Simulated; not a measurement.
Results of a calculation; reference values are marked as such.
All-electron atom: Bh VII in [Hg] 5f14 6p5 6d1 6f1 (not the ground configuration). Level of theory: scalar-relativistic Kohn-Sham, BLYP, spin-unpolarised, spherical densities, finite nucleus; Fermi nuclear charge, rms radius 5.97 fm (estimated from 0.836 A^(1/3) + 0.57 fm) (a radial shooting solver on a logarithmic mesh with Libxc functionals).

Local quantities along the radius. ELF = 1/(1 + alpha^2) is the electron localisation function; alpha = (tau - tau_W)/tau_unif compares the Pauli kinetic energy density with that of the uniform gas; -r V(r) is the screened charge that the Kohn-Sham potential presents (atomic units). tau is taken from the large components.

| r (bohr) | ELF | alpha | -r V(r) |
|---|---|---|---|
| 0.0006404 | 1.000 | 0.01385 | 106.5 |
| 0.0007456 | 1.000 | 0.01520 | 106.4 |
| 0.000875 | 1.000 | 0.01690 | 106.3 |
| 0.001019 | 1.000 | 0.01886 | 106.2 |
| 0.001186 | 1.000 | 0.02126 | 106.0 |
| 0.001392 | 0.999 | 0.02442 | 105.9 |
| 0.00162 | 0.999 | 0.02823 | 105.7 |
| 0.001901 | 0.999 | 0.03340 | 105.4 |
| 0.002213 | 0.998 | 0.03988 | 105.2 |
| 0.002576 | 0.998 | 0.04852 | 104.9 |
| 0.003024 | 0.996 | 0.06104 | 104.5 |
| 0.00352 | 0.994 | 0.07783 | 104.1 |
| 0.004131 | 0.989 | 0.1035 | 103.6 |
| 0.004809 | 0.981 | 0.1397 | 103.1 |
| 0.005598 | 0.964 | 0.1943 | 102.5 |
| 0.006569 | 0.925 | 0.2838 | 101.7 |
| 0.007648 | 0.852 | 0.4160 | 101.0 |
| 0.008975 | 0.718 | 0.6259 | 100.0 |
| 0.01045 | 0.553 | 0.8989 | 99.02 |
| 0.01216 | 0.411 | 1.197 | 97.89 |
| 0.01427 | 0.339 | 1.398 | 96.54 |
| 0.01662 | 0.353 | 1.354 | 95.11 |
| 0.0195 | 0.450 | 1.106 | 93.43 |
| 0.0227 | 0.584 | 0.8438 | 91.66 |
| 0.02643 | 0.696 | 0.6604 | 89.69 |
| 0.03101 | 0.750 | 0.5766 | 87.39 |
| 0.0361 | 0.732 | 0.6047 | 84.97 |
| 0.04237 | 0.626 | 0.7730 | 82.18 |
| 0.04932 | 0.463 | 1.076 | 79.29 |
| 0.05742 | 0.355 | 1.348 | 76.16 |
| 0.06738 | 0.388 | 1.255 | 72.63 |
| 0.07845 | 0.537 | 0.9295 | 69.08 |
| 0.09132 | 0.668 | 0.7047 | 65.30 |
| 0.1072 | 0.688 | 0.6727 | 61.11 |
| 0.1248 | 0.568 | 0.8719 | 56.96 |
| 0.1464 | 0.373 | 1.297 | 52.45 |
| 0.1704 | 0.349 | 1.364 | 48.11 |
| 0.1984 | 0.520 | 0.9610 | 43.80 |
| 0.2329 | 0.684 | 0.6803 | 39.30 |
| 0.2711 | 0.694 | 0.6640 | 35.15 |
| 0.3181 | 0.534 | 0.9341 | 31.00 |
| 0.3703 | 0.319 | 1.460 | 27.27 |
| 0.4311 | 0.330 | 1.425 | 23.79 |
| 0.5059 | 0.551 | 0.9018 | 20.43 |
| 0.589 | 0.647 | 0.7387 | 17.45 |
| 0.6912 | 0.602 | 0.8133 | 14.68 |
| 0.8047 | 0.516 | 0.9687 | 12.50 |
| 0.9367 | 0.467 | 1.068 | 10.79 |
| 1.099 | 0.473 | 1.056 | 9.437 |
| 1.28 | 0.477 | 1.048 | 8.504 |
| 1.502 | 0.398 | 1.231 | 7.801 |
| 1.748 | 0.222 | 1.873 | 7.334 |
| 2.035 | 0.074 | 3.535 | 7.023 |
| 2.388 | 0.024 | 6.438 | 6.811 |
| 2.781 | 0.013 | 8.887 | 6.663 |
| 3.263 | 0.007 | 11.53 | 6.548 |
| 3.799 | 0.004 | 16.51 | 6.476 |
| 4.422 | 0.001 | 28.54 | 6.414 |
| 5.19 | 0.000 | 65.43 | 6.304 |
| 6.042 | 0.000 | 190.8 | 6.220 |
| 7.09 | 0.000 | 828.4 | 6.162 |

On this mesh the ELF has minima near r = 0.014, 0.057, 0.17, 0.37 bohr, which separate the shells, and maxima near 0.031 (0.75), 0.11 (0.69), 0.27 (0.69), 0.59 (0.65), 1.3 (0.48).

Self-consistent cycle (total energy in hartree, residual of the potential): 1: -41395.75405, 4e+01; 2: -41458.31290, 2e+01; 3: -41471.91011, 2e+00; 4: -41470.56489, 2e+00; 5: -41471.10601, 3e-01; 6: -41471.13470, 6e-02; 7: -41471.13677, 9e-03; 8: -41471.13678, 3e-03; 9: -41471.13679, 2e-04; 10: -41471.13679, 7e-05; 11: -41471.13679, 3e-06; 12: -41471.13679, 3e-06; 13: -41471.13679, 4e-08; 14: -41471.13679, 2e-08.

The calculation behind this needed 0.33 s of wall time on one thread (processor not recorded).
